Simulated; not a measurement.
Reactions of `CCCCC=O`.

Gas-phase electronic energies from the program, PBE0-D4/def2-TZVP geometries. CCSD(T)/CBS adds triple-zeta CCSD(T) − MP2 to the extrapolated MP2 energy (def2 sets, frozen cores). This one scheme is used for every species. Functionals use def2-TZVPP. def2 core potentials past Kr. For Br, Ge, Sb outer-core shells are correlated without core-valence functions, which leaves a few kJ/mol of doubt a bond. Scalar relativity is left out up to krypton. Each species was taken in one conformer, which may not be the lowest.

| reaction | ωB97X-V (eV) | CCSD(T)/CBS(def2) (eV) |
| --- | --- | --- |
| `CCCCC=O` + `BCB` → `BCBCC` + `CCC=O` | -0.43 | -0.43 |
| `CCCCC=O` + `[AlH2][SH]` → `CCC[S][AlH2]` + `CC=O` | 0.15 | 0.13 |
| `CCCCC=O` → `C=COC(C)C` | 0.60 | 0.54 |
| `CCCCC=O` + `OB(O)S` → `O=COB(O)S` + `CCCC` | -0.37 | -0.30 |
| `CCCCC=O` + `CNC` → `CN(C)C=O` + `CCCC` | -0.84 | -0.79 |
| `CCCCC=O` + H₂S → `CCCCS` + `C=O` | 0.47 | 0.43 |
| `CCCCC=O` + `[NH2][GeH3]` → `CC[NH][GeH3]` + `CCC=O` | 0.32 | 0.33 |
| `CCCCC=O` + `Cl[SiH2][SbH2]` → `C[SiH](Cl)[SbH2]` + `CCCC=O` | -0.54 | -0.56 |
| `CCCCC=O` + `O[SiH2][O][GeH3]` → `CO[SiH2][O][GeH3]` + `CCCC=O` | 0.53 | 0.60 |
| `CCCCC=O` + HBr → `O=CCBr` + `CCC` | 0.24 | 0.23 |

Largest T1 diagnostic: 0.015, for `O=COB(O)S`.

Wall-clock times of runs on species here: PBE0-D4/def2-TZVP vibrational analysis (21 runs), 2.9 s to 4.7 min each. They ran on 2 to 4 threads of various AMD EPYC, Arm Neoverse and Intel Xeon processors (where recorded), plus one NVIDIA H100 GPU for 2 of the runs. Some shared hosts and GPUs; development build.
